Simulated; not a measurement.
The numbers below are computed, except where a source is named.
All-electron atom: the curium ion Cm74+ in [Ar] 3d4 (the NIST ground configuration).

Level of theory: non-relativistic Kohn-Sham, LDA (Slater exchange, Perdew-Wang correlation), spin-unpolarised, spherical densities, point nucleus; relativity is left out, which matters for an element this heavy (a radial shooting solver on a logarithmic mesh with Libxc functionals).

Energy parts (hartree):
| part | energy |
|---|---|
| total | -22268.7360 |
| kinetic | 22266.3486 |
| electron-nucleus | -46739.8435 |
| Hartree | 2437.9686 |
| exchange-correlation | -233.2097 |

Orbitals (lengths in bohr, moments of r in powers of bohr; <r^-3> diverges for s and p1/2):
| orbital | occ. | eigenvalue (hartree) | <r> | <r^2> | <r^-3> |
|---|---|---|---|---|---|
| 1s | 2 | -4244.967 | 0.01575 | 0.0003314 | - |
| 2s | 2 | -913.0792 | 0.06538 | 0.004999 | - |
| 2p | 6 | -893.1921 | 0.05508 | 0.003661 | 32500 |
| 3s | 2 | -364.5982 | 0.1553 | 0.02738 | - |
| 3p | 6 | -356.0774 | 0.1462 | 0.02462 | 8334 |
| 3d | 4 | -341.7007 | 0.1254 | 0.01811 | 1535 |

The highest occupied level is 3d at -9298.1 eV. For comparison, the ionisation energy in NIST's Atomic Spectra Database is 9630 eV (theoretical). In exact Kohn-Sham theory the highest level is minus the ionisation energy, but local and semilocal functionals leave it too shallow, through self-interaction and a potential that decays too fast; potentials with the right tail come closer. The density falls to 0.001 e/bohr^3 at r = 0.48 bohr. The electron density at the nucleus is 6.363e+05 e/bohr^3.

Beside tabulated values, note that spin-unpolarised runs miss the spin-polarisation part of the exchange energy of open shells.

Run time: the run behind this took 0.05 s (wall time) on one thread (processor not recorded).
